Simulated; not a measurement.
Values are calculated unless marked as measured or tabulated.
All-electron atom: Si4+ in 2s2 2p6 3p2 (not the ground configuration). Code: a radial shooting solver on a logarithmic mesh with Libxc functionals. Model: scalar-relativistic Kohn-Sham, Wu-Cohen GGA, spin-polarised, spherical densities, finite nucleus; open shells are filled with parallel spins first; Fermi nuclear charge, rms radius 3.1224 fm.

Normalised radial functions P(r) = r R(r), r in bohr:

r	2s down	2p up	2p down
0.008711	0.2397	0.0086	0.0086
0.01125	0.2979	0.0139	0.0139
0.01454	0.3661	0.0226	0.0226
0.01863	0.4408	0.0360	0.0360
0.02406	0.5234	0.0577	0.0577
0.03108	0.6048	0.0914	0.0914
0.04015	0.6731	0.1429	0.1428
0.05145	0.7092	0.2166	0.2165
0.06646	0.6907	0.3253	0.3252
0.08585	0.5857	0.4746	0.4745
0.1109	0.3668	0.6678	0.6675
0.1421	0.0348	0.8896	0.8893
0.1836	-0.4101	1.1298	1.1296
0.2371	-0.8879	1.3357	1.3360
0.3063	-1.2818	1.4469	1.4479
0.3925	-1.4660	1.4143	1.4159
0.5071	-1.3867	1.2208	1.2227
0.655	-1.0724	0.9062	0.9069
0.8461	-0.6597	0.5589	0.5565
1.084	-0.3188	0.2816	0.2775
1.401	-0.1092	0.1049	0.1017
1.809	-0.0245	0.0269	0.0254
2.337	-0.0032	0.0043	0.0039
2.995	-0.0002	0.0004	0.0004
3.869	0.0000	0.0000	0.0000
4.997	0.0000	0.0000	0.0000
6.455	0.0000	0.0000	0.0000
8.272	0.0000	0.0000	0.0000
10.69	0.0000	0.0000	0.0000

2s down: eigenvalue -251.81 eV, 1 radial node at r = 0.145 bohr, <r> = 0.506 bohr, 90 % of the charge inside 0.789 bohr. 2p up: eigenvalue -218.27 eV, 0 radial nodes, <r> = 0.444 bohr, 90 % of the charge inside 0.737 bohr. 2p down: eigenvalue -217.44 eV, 0 radial nodes, <r> = 0.443 bohr, 90 % of the charge inside 0.734 bohr.

Empty levels of this run are not shown, since the potential may be unsettled where no density lies.

Timing: the calculation behind this needed 0.29 s of wall time on one thread (processor not recorded).
